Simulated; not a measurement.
C2H9NSi, closed shell: at the start structure of a reaction step.

Input (in.yaml):

```yaml
crystal:
  periodic: [false, false, false]
  atoms:
    - {symbol: Si, position_ang: [-1.024749, 0.336830, 0.230909]}
    - {symbol: N, position_ang: [0.577858, 0.769428, 0.683477]}
    - {symbol: C, position_ang: [1.655730, -0.185306, 0.822437]}
    - {symbol: C, position_ang: [-1.059768, -0.402816, -1.482259]}
    - {symbol: H, position_ang: [-0.473905, -1.324325, -1.530561]}
    - {symbol: H, position_ang: [-1.663475, -0.652495, 1.157415]}
    - {symbol: H, position_ang: [-1.814831, 1.596870, 0.295908]}
    - {symbol: H, position_ang: [0.679890, 1.574684, 1.280066]}
    - {symbol: H, position_ang: [1.570139, -0.954967, 0.050947]}
    - {symbol: H, position_ang: [2.627406, 0.296733, 0.679853]}
    - {symbol: H, position_ang: [1.670676, -0.697738, 1.794144]}
    - {symbol: H, position_ang: [-0.658664, 0.296427, -2.218981]}
    - {symbol: H, position_ang: [-2.086208, -0.653224, -1.763455]}
basis:
  gaussian: {orbitals: STO-3G}
hamiltonian: {xc: pbe, dispersion: d4}
```

Command:

```bash
dft run in.yaml --threads 4 --pin off --events-out ev --progress --plain --max-ram 9574MiB
```

Output of the program:

```
Functional definition: PBE
  name "PBE"
  cite "Perdew, Burke & Ernzerhof, Phys. Rev. Lett. 77, 3865 (1996) doi:10.1103/PhysRevLett.77.3865"
  parent pbe
  parameter kappa = 0.804
  parameter beta = 0.06672455060314922
  exchange = pbe_x(kappa = kappa, mu = beta*pi^2/3)
  correlation = pbe_c(beta = beta)
431 factors; integrals over basis functions are off by at most 3.5e-5 eV
mean field evaluation 1: about -11440.8154 eV, gradient 2.4e1 eV
mean field evaluation 2: about -11440.2631 eV, gradient 2.8e1 eV
mean field evaluation 4: about -11442.5463 eV, gradient 7.0e-1 eV
mean field evaluation 8: about -11442.4382 eV, gradient 1.2e-2 eV
mean field -11442.43819209 eV, -420.5018475962 hartree, gradient 1.2e-5 eV, S^2 0.000000; 0 other end points of the search recorded, 0 dependent functions left out
reference -11442.43821768 eV, -420.5018485366 hartree; 21, 21 occupied and 12, 12 virtual orbitals, 431 factors
Total energy: -11442.67462534 eV, -420.5105363577 hartree
```

Hardware: 4 CPU threads of an Arm Neoverse V2, shared host. Wall time about 0.4 s.
